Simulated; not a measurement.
Reactions of CH$_{5}$AlOSe, SMILES `C[Se][AlH][OH]`.

Computed with an electronic-structure code on PBE0-D4/def2-TZVP structures; ΔE is electronic, products minus reactants. CCSD(T)/CBS is the MP2 limit (def2-TZVPP, def2-QZVPP) plus CCSD(T) − MP2 in def2-TZVPP, frozen cores. This one scheme is used for every species, atoms too. DFT in def2-TZVPP. B3LYP here is the variant with VWN-RPA as its local correlation; programs differ in this. Open shells (•) are unrestricted, without spin–orbit coupling. Spin–orbit coupling would lower the free atoms: a little for Al, C, O; clearly for Se. def2 core potentials past Kr. For As, Se, Sn outer-core shells are correlated without core-valence functions, so the limit isn't a true one: a few kJ/mol of doubt a bond, and 10 to 20 or more in all where bonds break to atoms. Scalar relativity is left out up to krypton. Each species was taken in one conformer, which may not be the lowest.

```
                                                                        reaction  CCSD(T)/CBS(def2) (kcal/mol)
                           `C[Se][AlH][OH]` + `O=CO` → `C[Se][AlH2]` + `O=C(O)O`                          33.6
                            `C[Se][AlH][OH]` + NH₃ → `[NH2][AlH][OH]` + `C[SeH]`                           6.4
             `C[Se][AlH][OH]` + `[SiH3][SeH]` → `C[Se][Se][SiH3]` + `[OH][AlH2]`                             ?
                      `C[Se][AlH][OH]` + `[AlH3]` → `C[Se][AlH2]` + `[OH][AlH2]`                          -1.7
                                   `C[Se][AlH][OH]` → Al• + C• + 5 H• + O• + Se•                         741.8
                                `C[Se][AlH][OH]` + CH₄ → `[CH3][AlH][Se]C` + H₂O                             ?
                  `C[Se][AlH][OH]` + `O[AsH2]` → `C[Se][AsH2]` + `[OH][AlH][OH]`                         -22.2
                          `C[Se][AlH][OH]` + `OCF` → `C[Se]C(O)F` + `[OH][AlH2]`                             ?
                                             `C[Se][AlH][OH]` → `C[O][AlH][SeH]`                          11.7
`C[Se][AlH][OH]` + `[CH3][SnH2][SiH2]F` → `C[Se][AlH][F]` + `[CH3][SnH2][SiH2]O`                          -1.3
```

Problem. Fill in the missing values. (Best estimate.)

Solution. Computed: `C[Se][AlH][OH]` + `[SiH3][SeH]` → `C[Se][Se][SiH3]` + `[OH][AlH2]`: +24.3 kcal/mol; `C[Se][AlH][OH]` + CH₄ → `[CH3][AlH][Se]C` + H₂O: +33.5 kcal/mol; `C[Se][AlH][OH]` + `OCF` → `C[Se]C(O)F` + `[OH][AlH2]`: +39.8 kcal/mol.

Largest T1 diagnostic: 0.018, for Al•.

Wall times of runs on species here (3 to 12 atoms): PBE0-D4/def2-TZVPP single point (23 runs), 0.2 to 6.5 s each on 2 to 4 threads; CCSD(T)/def2-QZVPP single point (9 runs), 1.4 s to 8 min each on 2 to 4 threads, plus one NVIDIA H100 GPU for 2 of the runs; PBE0-D4/def2-TZVP relaxation (23 runs), 0.8 s to 1.9 min each on 2 to 4 threads; MP2/def2-QZVPP single point (14 runs), 4.3 to 38 s each on 2 to 4 threads; CCSD(T)/def2-TZVPP single point (23 runs), 0.3 s to 4.8 min each on 2 to 4 threads, plus one NVIDIA H100 GPU for one of the runs; PBE0-D4/def2-TZVP vibrational analysis (18 runs), 0.8 s to 3 min each on 2 to 4 threads. They ran on various AMD EPYC, Arm Neoverse and Intel Xeon processors (where recorded). Some hosts and some GPUs were shared, so the times are rough. The program was a development build.
